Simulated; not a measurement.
The same group exchange along the group F, Cl, Br.

Gas-phase electronic energies from the program, PBE0-D4/def2-TZVP geometries. CCSD(T)/CBS adds triple-zeta CCSD(T) − MP2 to the extrapolated MP2 energy (def2 sets, frozen cores). For Br, Ga outer-core shells are correlated without core-valence functions, which leaves a few kJ/mol of doubt a bond. Scalar relativity is left out up to krypton. One conformer a species, not always the lowest.

| reaction | CCSD/CBS(def2) (kcal/mol) | CCSD(T)/CBS(def2) (kcal/mol) |
| --- | --- | --- |
| `[OH][Ga]([F])[O][SiH3]` + `CBN` → `CB(N)[SiH3]` + `[OH][Ga]([OH])[F]` | 28.6 | 27.5 |
| `[OH][Ga]([Cl])[O][SiH3]` + `CBN` → `CB(N)[SiH3]` + `[OH][Ga]([OH])[Cl]` | 28.5 | 27.6 |
| `[OH][Ga]([Br])[O][SiH3]` + `CBN` → `CB(N)[SiH3]` + `[OH][Ga]([OH])[Br]` | 28.7 | 27.7 |

Largest T1 diagnostic: 0.014, for `[OH][Ga]([OH])[F]`.

Wall times of runs on species here: PBE0-D4/def2-TZVP vibrational analysis (7 runs), 27 s to 3.9 min each. They ran on 2 to 4 threads of various AMD EPYC, Arm Neoverse and Intel Xeon processors (where recorded), plus one NVIDIA H100 GPU for one of the runs. Some shared hosts and GPUs; development build.
